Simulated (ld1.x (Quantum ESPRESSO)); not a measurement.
**Zn ultrasoft: all-electron and pseudo phase curves**

ld1.x (Quantum ESPRESSO) 7.5 input, shortened:

```
&input
   title='Zn', zed=30., rel=1, dft='BLYP', iswitch=3,
   config='[Ar] 3d10 4s1.5 4p0'
 /
 &inputp
   pseudotype=3, tm=.true., lloc=-1, rcloc=1.45,
   nlcc=.false.,
   which_augfun='PSQ', rmatch_augfun_nc=.true.
 /
6
4S  1  0   1.50   0.00  1.50  1.90  0.0
4S  1  0   0.00   0.20  1.50  1.90  0.0
3P  2  1   6.00   0.00  1.15  1.40  0.0
4P  3  1   0.00   0.00  1.15  1.40  0.0
3D  3  2  10.00   0.00  1.15  1.50  0.0
3D  3  2   0.00   1.95  1.15  1.50  0.0
 &test
   configts(1)='3p6 3d10 4s1.5 4p0'
 /
```

The phase is arctan(r·u′/u) with u = r·R(r), unwrapped; energies in Ry, scanned from -8 to 5 Ry. A pole is an energy at which the radial function vanishes at the test radius. The pseudo phase is shifted by a multiple of π to meet the all-electron one at the reference energy, and phase errors are pseudo minus all-electron; the curves can meet again beyond the range given. Levels narrower than the energy grid can be missing from the lists of poles.

Q: For each channel, where are the poles, and over which energies does the pseudopotential scatter like the atom?

A:

| channel | radius (bohr) | reference energy (Ry) | poles, all-electron | poles, pseudo | unbroken range about the reference energy with phases within 0.05 rad | phase error 1 Ry above the reference energy (rad) |
| --- | --- | --- | --- | --- | --- | --- |
| s | 2.05 | -0.73 | 2.77 | 2.71, 3.70 | below 3.4 | -0.000 |
| p | 2.05 | -0.32 | -6.42, 4.21 | -6.42, 4.14 | the whole range | -0.001 |
| d | 2.05 | -1.08 | -0.87 | -0.87 | the whole range | +0.000 |

Phases in the s channel:

```
E (Ry)  all-electron  pseudo
 -8.00         1.381   1.379
 -7.52         1.373   1.371
 -7.04         1.364   1.362
 -6.56         1.354   1.353
 -6.08         1.342   1.341
 -5.60         1.329   1.328
 -5.12         1.313   1.312
 -4.64         1.294   1.293
 -4.16         1.270   1.270
 -3.68         1.240   1.239
 -3.20         1.199   1.199
 -2.72         1.143   1.142
 -2.24         1.057   1.056
 -1.76         0.914   0.914
 -1.28         0.643   0.643
 -0.80         0.100   0.100
 -0.32        -0.608  -0.608
  0.16        -1.043  -1.043
  0.64        -1.260  -1.260
  1.12        -1.381  -1.381
  1.60        -1.458  -1.458
  2.08        -1.512  -1.514
  2.56        -1.555  -1.558
  3.04        -1.589  -1.600
  3.52        -1.620  -1.991
  4.00        -1.649  -4.764
  4.48        -1.677  -4.800
  4.96        -1.707  -4.830
```

Run time: the calculation behind this took 2.4 s of wall time on one thread (processor not recorded).
